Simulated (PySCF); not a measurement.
A side-by-side comparison of computed properties.

First species: C₂H₁₄SSi₄.
Z-matrix (Å and degrees, GFN2-xTB geometry), rows numbered from 1:
```
Si
C   1  1.9011
C   2  1.5343  1  115.62
Si  3  1.9172  2  110.12  1  -162.84
Si  3  1.8896  2  111.84  1    71.69
S   5  2.1526  3  106.89  2  -177.48
Si  6  2.1366  5  102.72  3   178.53
H   1  1.4641  2  109.21  3    52.65
H   1  1.4633  2  111.03  3   -68.62
H   1  1.4647  2  108.36  3   171.93
H   2  1.0924  1  109.61  3   123.89
H   2  1.0947  1  107.38  3  -121.78
H   3  1.0954  2  108.44  1   -46.69
H   4  1.4677  3  107.26  2    56.49
H   4  1.4569  3  111.55  2   176.98
H   4  1.4668  3  108.28  2   -60.59
H   5  1.4645  3  112.18  2    64.43
H   5  1.4632  3  114.66  2   -60.22
H   7  1.4579  6  108.71  5    61.20
H   7  1.4514  6  103.15  5  -178.78
H   7  1.4584  6  108.84  5   -58.92
```

Second species: C7H11ClSi.
SMILES: `CC#C[Si@@H](Cl)CC1CC1`

Levels: PBE0/pcSseg-1 for dipole moment, HOMO energy, LUMO energy and HOMO–LUMO gap; GFN2-xTB for rotational constant A and rotational constant C. Geometries: GFN2-xTB. All species are isolated and taken at one optimised geometry, non-relativistic unless stated. Electronic properties by PySCF.

Dipoles, sizes and rotational constants follow the conformer. The torsions of the flexible species, by atom-mapped SMILES:
- `[SiH3:1][CH2:2][C@H:3]([SiH3:4])[SiH2:5][S:6][SiH3:7]`: Si1–C2–C3–Si4 -163°, C2–C3–Si5–S6 -177°, C3–Si5–S6–Si7 179°
- `[CH3:1][C:2]#[C:3][Si@@H:4]([Cl:5])[CH2:6][CH:7]1[CH2:8][CH2:9]1`: C3–Si4–C6–C7 -61°, Si4–C6–C7–C8 153°

```json
{"property": "dipole moment", "column X": "1.23 D", "column Y": "2.54 D"}
{"property": "HOMO energy", "column X": "-7.25 eV", "column Y": "-7.50 eV"}
{"property": "LUMO energy", "column X": "-0.17 eV", "column Y": "-0.06 eV"}
{"property": "HOMO–LUMO gap", "column X": "7.08 eV", "column Y": "7.44 eV"}
{"property": "rotational constant A", "column X": "1.395 GHz", "column Y": "1.047 GHz"}
{"property": "rotational constant C", "column X": "0.383 GHz", "column Y": "0.559 GHz"}
```

Q: Which column belongs to which species?

A: Column X is the first species and column Y the second. The first has 21 atoms and 98 electrons, the second 20 and 84.

Q: How does each property change from the first species to the second?

A: dipole moment +1.31 D; HOMO energy -0.25 eV; LUMO energy +0.11 eV; HOMO–LUMO gap +0.36 eV; rotational constant A -0.348 GHz; rotational constant C +0.176 GHz.

On the first: The dipole matches unit charges of opposite sign 0.26 Å apart (1 e·Å = 4.8032 D).

On the second: In atomic units the dipole is 1.00 e·bohr (1 au = 2.5417 D). GFN2-xTB frequencies show an imaginary mode (33i cm⁻¹), so this geometry is no minimum at that level.

Run times: of two timed runs behind this (PBE0/pcSseg-1 NMR shielding; inputs of 20 to 21 atoms), the shorter took 54 s of wall time and the longer 58 s, on one thread of Arm Neoverse V2. The hosts were shared, so the times are rough.
